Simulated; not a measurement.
Neutral berkelium: order these configurations by energy. Method: Dirac Kohn-Sham, relativistic LDA (MacDonald-Vosko exchange, VWN5 correlation), spin-unpolarised, spherical densities, finite nucleus; Fermi nuclear charge, rms radius of each element as measured or else 0.836 A^(1/3) + 0.57 fm; computed with a radial shooting solver on a logarithmic mesh with Libxc functionals. Sub-shells are occupied by j as written (lower j first in brackets). [Rn] 5f(5/2: 6, 7/2: 2) 6d(3/2: 1, 5/2: 0) 7s2; [Rn] 5f(5/2: 6, 7/2: 2) 7s2 7p(1/2: 1, 3/2: 0); [Rn] 5f(5/2: 6, 7/2: 3) 6d(3/2: 1, 5/2: 0) 7s1; [Rn] 5f(5/2: 6, 7/2: 3) 7s1 7p(1/2: 1, 3/2: 0); [Rn] 5f(5/2: 6, 7/2: 3) 7s2.

Answer. From the lowest, in eV above it: [Rn] 5f(5/2: 6, 7/2: 3) 7s2 0.000; [Rn] 5f(5/2: 6, 7/2: 3) 7s1 7p(1/2: 1, 3/2: 0) 2.760; [Rn] 5f(5/2: 6, 7/2: 3) 6d(3/2: 1, 5/2: 0) 7s1 2.776; [Rn] 5f(5/2: 6, 7/2: 2) 6d(3/2: 1, 5/2: 0) 7s2 2.861; [Rn] 5f(5/2: 6, 7/2: 2) 7s2 7p(1/2: 1, 3/2: 0) 3.920.

Time and hardware: 5 timed runs behind this took 0.24 to 3.7 s of wall time each (median 0.25 s), on one thread (processor not recorded).
